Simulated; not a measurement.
Reaction (formal exchange of groups at the Si–C bond): `N#C[SiH2]CF` + `[CH3][AlH2]` → `[CH3][AlH][SiH2]CF` + `C#N`

Gas-phase electronic energies from the program, PBE0-D4/def2-TZVP geometries. CCSD(T)/CBS is the MP2 limit (def2-TZVPP, def2-QZVPP) plus CCSD(T) − MP2 in def2-TZVPP, frozen cores. This one scheme is used for every species. DFT in def2-TZVPP. HSE06 is defined as in plane-wave codes. Each species was taken in one conformer, which may not be the lowest. Close contacts that the SMILES don't draw, and that count in the energies: F···Al 2.06 Å in `[CH3][AlH][SiH2]CF`.

| level | ΔE (kJ/mol) | difference from CCSD(T)/CBS |
| --- | --- | --- |
| BHLYP-D4 | 18.8 | 10.0 |
| PBE | 3.2 | -5.6 |
| r2SCAN | 6.2 | -2.6 |
| HSE06 | 8.4 | -0.4 |
| HF/def2-SVP | 27.6 | 18.8 |
| CCSD(T)/def2-SVP | -2.4 | -11.2 |
| MP2/def2-TZVPP | 17.2 | 8.4 |
| CCSD/def2-TZVPP | 13.5 | 4.7 |
| HF/def2-QZVPP | 41.9 | 33.1 |
| SCS-MP2/def2-QZVPP | 22.0 | 13.2 |
| CCSD(T)/CBS | 8.8 | 0 |

Largest T1 diagnostic among the species: 0.014.

From PBE to PBE0 (25 % exact exchange), in def2-TZVPP and without D4, ΔE moves by +4.8 kJ/mol. In def2-TZVPP, CCSD(T) changes the Hartree–Fock value by −32.4 kJ/mol (the triples alone add −4.6 kJ/mol) and MP2 changes it by −24.1 kJ/mol. Leaving LDA and LC-ωPBE aside and taking each functional with its dispersion term where it has one, the values, not all of them listed here, spread over 19.4 kJ/mol, from PBE-D4 to BHLYP-D4. LDA lies −11.2 kJ/mol from PBE without D4.

CCSD(T)/CBS has its own doubt, a few kJ/mol and more with outer-core shells, so smaller differences from it don't rank the levels.

Wall times of runs on species here (3 to 13 atoms): PBE-D4/def2-TZVPP single point (4 runs), 0.35 to 3.3 s each on 2 to 4 threads; CCSD(T)/def2-SVP single point (4 runs), 0.25 to 7 s each on 2 to 4 threads; MP2/def2-QZVPP single point (2 runs), 26 to 31 s each on 2 to 4 threads; CCSD(T)/def2-QZVPP single point (2 runs), 3.6 s to 6.2 min each on 2 threads. The processor was Arm Neoverse V2 (where recorded). Some hosts were shared with other jobs. The program was a development build.
